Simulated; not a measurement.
Molecular dynamics of C2H8AlF

Input file:

```yaml
crystal:
  periodic: [false, false, false]
  atoms:
    - { symbol: Al, position_ang: [-0.023149, -0.317884, 0.064065] }
    - { symbol: C, position_ang: [-0.124909, -0.117664, 2.135409] }
    - { symbol: H, position_ang: [-1.182572, -0.067522, 2.448952] }
    - { symbol: H, position_ang: [0.457422, -0.608039, 2.938446] }
    - { symbol: H, position_ang: [0.285329, 0.915191, 2.096909] }
    - { symbol: F, position_ang: [1.436485, 0.248659, -0.487537] }
    - { symbol: C, position_ang: [-1.705931, 0.004468, -0.82038] }
    - { symbol: H, position_ang: [-2.514906, -0.589751, -0.358144] }
    - { symbol: H, position_ang: [-1.989723, 1.070852, -0.754247] }
    - { symbol: H, position_ang: [-1.659122, -0.261498, -1.891102] }
    - { symbol: H, position_ang: [0.171904, -2.031696, 0.486111] }
    - { symbol: H, position_ang: [0.097774, -1.388817, 1.346518] }
basis:
  gaussian: { orbitals: "6-31G*" }
hamiltonian:
  xc: lda
md:
  timestep: 0.5
  n_steps: 200
  ensemble: nve
  temperature: 100.0
  initial_velocities: maxwell_boltzmann
  seed: 8157
```

Launched with:

```bash
$ dft run input.yaml --threads 1 --pin off --max-ram 2048MiB --backend cpu --events-out ev --progress --plain --runs-dir out
```

It starts at the highest image of a converged band, a first-order saddle point between two minima.

Output, in part (one step line in 7, the closing report, with atoms numbered from 0):

```
md step     0: t =     0.00 fs  T =   100.0 K  F+E_penalty+E_count = -11450.49856966 eV  E_kin = 0.129260 eV  conserved = -11450.36930966 eV  (27 SCF iters)
md step     7: t =     3.50 fs  T =    67.7 K  F+E_penalty+E_count = -11450.45649260 eV  E_kin = 0.087477 eV  conserved = -11450.36901576 eV  (29 SCF iters)
md step    14: t =     7.00 fs  T =    49.7 K  F+E_penalty+E_count = -11450.43326441 eV  E_kin = 0.064257 eV  conserved = -11450.36900741 eV  (30 SCF iters)
md step    21: t =    10.50 fs  T =    80.4 K  F+E_penalty+E_count = -11450.47311038 eV  E_kin = 0.103957 eV  conserved = -11450.36915347 eV  (28 SCF iters)
md step    28: t =    14.00 fs  T =   130.5 K  F+E_penalty+E_count = -11450.53766837 eV  E_kin = 0.168706 eV  conserved = -11450.36896260 eV  (27 SCF iters)
md step    35: t =    17.50 fs  T =   244.7 K  F+E_penalty+E_count = -11450.68539677 eV  E_kin = 0.316263 eV  conserved = -11450.36913394 eV  (27 SCF iters)
md step    42: t =    21.00 fs  T =   399.5 K  F+E_penalty+E_count = -11450.88554670 eV  E_kin = 0.516335 eV  conserved = -11450.36921184 eV  (27 SCF iters)
md step    49: t =    24.50 fs  T =   522.7 K  F+E_penalty+E_count = -11451.04481305 eV  E_kin = 0.675638 eV  conserved = -11450.36917482 eV  (27 SCF iters)
md step    56: t =    28.00 fs  T =   571.8 K  F+E_penalty+E_count = -11451.10841680 eV  E_kin = 0.739061 eV  conserved = -11450.36935587 eV  (28 SCF iters)
md step    63: t =    31.50 fs  T =   540.5 K  F+E_penalty+E_count = -11451.06788520 eV  E_kin = 0.698660 eV  conserved = -11450.36922528 eV  (28 SCF iters)
md step    70: t =    35.00 fs  T =   507.9 K  F+E_penalty+E_count = -11451.02569141 eV  E_kin = 0.656557 eV  conserved = -11450.36913459 eV  (29 SCF iters)
md step    77: t =    38.50 fs  T =   511.2 K  F+E_penalty+E_count = -11451.02998008 eV  E_kin = 0.660745 eV  conserved = -11450.36923529 eV  (29 SCF iters)
md step    84: t =    42.00 fs  T =   530.0 K  F+E_penalty+E_count = -11451.05416916 eV  E_kin = 0.685054 eV  conserved = -11450.36911551 eV  (28 SCF iters)
md step    91: t =    45.50 fs  T =   555.3 K  F+E_penalty+E_count = -11451.08675620 eV  E_kin = 0.717722 eV  conserved = -11450.36903455 eV  (28 SCF iters)
md step    98: t =    49.00 fs  T =   583.2 K  F+E_penalty+E_count = -11451.12295030 eV  E_kin = 0.753808 eV  conserved = -11450.36914214 eV  (28 SCF iters)
md step   105: t =    52.50 fs  T =   587.5 K  F+E_penalty+E_count = -11451.12846100 eV  E_kin = 0.759368 eV  conserved = -11450.36909313 eV  (27 SCF iters)
md step   112: t =    56.00 fs  T =   568.4 K  F+E_penalty+E_count = -11451.10384632 eV  E_kin = 0.734698 eV  conserved = -11450.36914823 eV  (27 SCF iters)
md step   119: t =    59.50 fs  T =   539.9 K  F+E_penalty+E_count = -11451.06716314 eV  E_kin = 0.697898 eV  conserved = -11450.36926533 eV  (26 SCF iters)
md step   126: t =    63.00 fs  T =   518.1 K  F+E_penalty+E_count = -11451.03885333 eV  E_kin = 0.669686 eV  conserved = -11450.36916720 eV  (27 SCF iters)
md step   133: t =    66.50 fs  T =   520.2 K  F+E_penalty+E_count = -11451.04171657 eV  E_kin = 0.672415 eV  conserved = -11450.36930192 eV  (27 SCF iters)
md step   140: t =    70.00 fs  T =   498.8 K  F+E_penalty+E_count = -11451.01397979 eV  E_kin = 0.644727 eV  conserved = -11450.36925326 eV  (27 SCF iters)
md step   147: t =    73.50 fs  T =   458.5 K  F+E_penalty+E_count = -11450.96171733 eV  E_kin = 0.592681 eV  conserved = -11450.36903651 eV  (28 SCF iters)
md step   154: t =    77.00 fs  T =   435.9 K  F+E_penalty+E_count = -11450.93253615 eV  E_kin = 0.563505 eV  conserved = -11450.36903163 eV  (27 SCF iters)
md step   161: t =    80.50 fs  T =   441.7 K  F+E_penalty+E_count = -11450.94001430 eV  E_kin = 0.570915 eV  conserved = -11450.36909975 eV  (27 SCF iters)
md step   168: t =    84.00 fs  T =   444.4 K  F+E_penalty+E_count = -11450.94345617 eV  E_kin = 0.574381 eV  conserved = -11450.36907507 eV  (28 SCF iters)
md step   175: t =    87.50 fs  T =   444.4 K  F+E_penalty+E_count = -11450.94372946 eV  E_kin = 0.574478 eV  conserved = -11450.36925106 eV  (29 SCF iters)
md step   182: t =    91.00 fs  T =   437.5 K  F+E_penalty+E_count = -11450.93476842 eV  E_kin = 0.565550 eV  conserved = -11450.36921819 eV  (28 SCF iters)
md step   189: t =    94.50 fs  T =   435.3 K  F+E_penalty+E_count = -11450.93191623 eV  E_kin = 0.562633 eV  conserved = -11450.36928345 eV  (28 SCF iters)
md step   196: t =    98.00 fs  T =   403.8 K  F+E_penalty+E_count = -11450.89136965 eV  E_kin = 0.521989 eV  conserved = -11450.36938114 eV  (26 SCF iters)
md step   200: t =   100.00 fs  T =   359.3 K  F+E_penalty+E_count = -11450.83347042 eV  E_kin = 0.464472 eV  conserved = -11450.36899818 eV  (26 SCF iters)
Total energy: -11450.83351838 eV, -420.8103701466 hartree
Atom 0 at    -0.140127     0.256520     0.256872 Å, force     0.883708    -0.904691     1.016808 eV/Å
Atom 1 at    -0.049066     0.139488     2.189129 Å, force     0.337752     0.973366    -0.473314 eV/Å
Atom 2 at    -0.614956    -0.741948     2.485733 Å, force    -0.249983    -0.422412     0.237090 eV/Å
Atom 3 at     1.029342     0.003687     2.411752 Å, force    -0.252362     0.055492     0.258552 eV/Å
Atom 4 at    -0.457261     1.031720     2.698834 Å, force     0.141048    -0.164031     0.217987 eV/Å
Atom 5 at     1.271352    -0.123096    -0.496312 Å, force     0.922286     0.249587    -0.186714 eV/Å
Atom 6 at    -1.483761    -0.163803    -0.932290 Å, force    -1.591057     0.012912    -0.951373 eV/Å
Atom 7 at    -1.837900    -1.213028    -0.815627 Å, force     0.207824     0.194286     0.042647 eV/Å
Atom 8 at    -2.366842     0.474339    -0.818250 Å, force    -0.460611     0.105110    -0.038451 eV/Å
Atom 9 at    -1.136167    -0.030373    -1.968023 Å, force     0.061291    -0.100869    -0.123468 eV/Å
Atom 10 at     0.853850    -5.614320    -1.181306 Å, force     0.026439    -0.490719     0.273141 eV/Å
Atom 11 at     0.888585    -6.299035    -0.801877 Å, force    -0.026335     0.491971    -0.272904 eV/Å
Dipole moment:    -0.351520     0.212763     0.164057 e Å
```

The run went to its last step. The conserved energy stayed within 0.033 meV per atom of its start (net change 0.026 meV per atom), so the integration is sound. The kinetic energy rose, since the run started high on the potential surface and went downhill. It ends in pieces (C2H6AlF + H2), so much of that is their flight and rotation, not heat. A run of 0.1 ps of so small a system gives no equilibrium averages. The orbitals stay closed-shell, which can raise the energy where a bond breaks towards radicals; this wasn't checked here.

Between its relaxed ends the band would form Al1–H11, C2–H12 and break Al1–C2, H11–H12. These pairs go: Al1–H11 1.78 → 6.13 Å, C2–H12 1.51 → 7.16 Å, Al1–C2 2.08 → 1.94 Å, H11–H12 1.08 → 0.78 Å. In the last frame they stand as before the step (other bonds may differ from the relaxed reactants and products). Also parted: Al1–H12 1.68 → 6.72 Å. It ends as C2H6AlF + H2. Pairs count as bonded within 1.25 times the sum of covalent radii (0.12 Å more for H–H).

Last frame:

```xyz
12
Properties=species:S:1:pos:R:3
Al -0.140 0.257 0.257
C -0.049 0.140 2.189
H -0.615 -0.742 2.486
H 1.029 0.004 2.412
H -0.457 1.032 2.699
F 1.271 -0.123 -0.496
C -1.484 -0.164 -0.932
H -1.838 -1.213 -0.816
H -2.367 0.474 -0.818
H -1.136 -0.030 -1.968
H 0.854 -5.614 -1.181
H 0.889 -6.299 -0.802
```

Time of the run: 5.5 min on 1 thread of Arm Neoverse V2, on a shared host, peak memory 0.11 GiB.
